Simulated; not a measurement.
Consider the redistribution: `NB(O)C=O` + `B[SiH2]BO` → `BB(N)O` + `O=C[SiH2]BO`.

Program: an electronic-structure code. Geometries: PBE0-D4/def2-TZVP. ΔE: electronic, gas phase. CCSD(T)/CBS adds triple-zeta CCSD(T) − MP2 to the extrapolated MP2 energy (def2 sets, frozen cores). Functionals use def2-TZVPP. B3LYP here is the variant with VWN-RPA as its local correlation; programs differ in this. Each species was taken in one conformer, which may not be the lowest.

```
             level  ΔE (kcal/mol)  difference from CCSD(T)/CBS
          B3LYP-D4            3.8                          0.1
           ωB97M-V            3.6                         -0.1
            r2SCAN            5.0                          1.3
              PBE0            4.9                          1.2
             B3LYP            4.2                          0.5
SCS-MP2/def2-TZVPP            3.8                          0.1
    MP2/def2-QZVPP            3.5                         -0.2
SCS-MP2/def2-QZVPP            3.6                         -0.1
     MP2/CBS(def2)            3.4                         -0.3
    CCSD/CBS(def2)            4.1                          0.4
       CCSD(T)/CBS            3.7                            0
```

Largest T1 diagnostic among the species: 0.017.

In def2-TZVPP, CCSD(T) changes the Hartree–Fock value by −1.6 kcal/mol (the triples alone add −0.4 kcal/mol) and MP2 changes it by −1.9 kcal/mol.

CCSD(T)/CBS has its own doubt, a few kJ/mol and more with outer-core shells, so smaller differences from it don't rank the levels.

Wall-clock times of runs on species here (9 to 10 atoms): PBE0-D4/def2-TZVPP single point (4 runs), 2 to 3.2 s each; B97M-V/def2-TZVPP single point (3 runs), 6 to 10 s each; PBE0-D4/def2-TZVP relaxation (4 runs), 27 to 68 s each; PBE0-D4/def2-TZVP vibrational analysis (3 runs), 77 s to 2.1 min each. They ran on 2 to 4 threads of various Arm Neoverse and Intel Xeon processors (where recorded). Some hosts were shared with other jobs. The program was a development build.
